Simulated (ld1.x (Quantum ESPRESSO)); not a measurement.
What one change does to a pseudopotential (Po, TM)

ld1.x (Quantum ESPRESSO) 7.5 input, shortened:

```
&input
   title='Po', zed=84., rel=1, dft='PBE', iswitch=3,
   config='[Xe] 4f14 5d10 6s2 6p4'
 /
 &inputp
   pseudotype=2, tm=.true., lloc=-1, rcloc=1.45,
   nlcc=.false.
 /
2
6S  1  0   2.00   0.00  1.60  1.60  0.0
6P  2  1   4.00   0.00  1.80  1.80  0.0
 &test
   configts(1)='6s2 6p4'
 /
```

Change: wave 6s (bound): rc 1.60 bohr becomes 6s (bound): rc 2.42 bohr.

Cutoffs: the cutoffs (Ry, on a coarse ladder) from which the occupation-weighted sum of valence levels, in a spherical-Bessel basis at the reference potential, stays within 10 and 1 mRy of its value at 400 Ry; they do not see the model core or the augmentation charge, which bear on the density cutoff. Errors are all-electron minus pseudo energies relative to the spin-unpolarised reference configuration.

Predict the effect on cutoff, ghosts and configuration errors.

The potential gets softer (50 Ry and 100 Ry → 35 Ry and 70 Ry); both files keep a bound ghost (d, p, s); of the 7 tests that both files solve, the error grows in 1 and shrinks in 2 by more than 15 % and 0.3 meV (median size 13.5 → 11.0 meV). A larger radius leaves more room for a smooth pseudo-wave, so fewer plane waves are needed.

| quantity | base | changed |
| --- | --- | --- |
| cutoff, loose | 50 Ry | 35 Ry |
| cutoff, tight | 100 Ry | 70 Ry |
| loose cutoff by channel (10 mRy a level) | s 30 Ry, p 30 Ry | s 15 Ry, p 30 Ry |
| bound ghosts | s, p, d | s, p, d |
| error for 6s2 6p3, meV [ΔE 9.21 eV] | -8.9 | -8.7 |
| error for 6s2 6p2, meV [ΔE 26.20 eV] | -36 | -35 |
| error for 6s2 6p1, meV [ΔE 51.71 eV] | -67 | -63 |
| error for 6s0 6p6, meV [ΔE 23.23 eV] | +61 | +11 |
| error for 6s2 6p3.5, meV [ΔE 3.69 eV] | -2.5 | -2.5 |
| error for 6s1 6p4, meV [ΔE 21.36 eV] | -13 | -29 |
| error for 6s1 6p5, meV [ΔE 11.46 eV] | +10 | -3.5 |

 A true bound ghost makes a file unfit for plane-wave use even where its test errors are small: the radial tests pick states by their node count and pass the ghost by.

Of two timed runs behind this, the shorter needed 1.9 s of wall time and the longer 2 s, on one thread (processor not recorded).
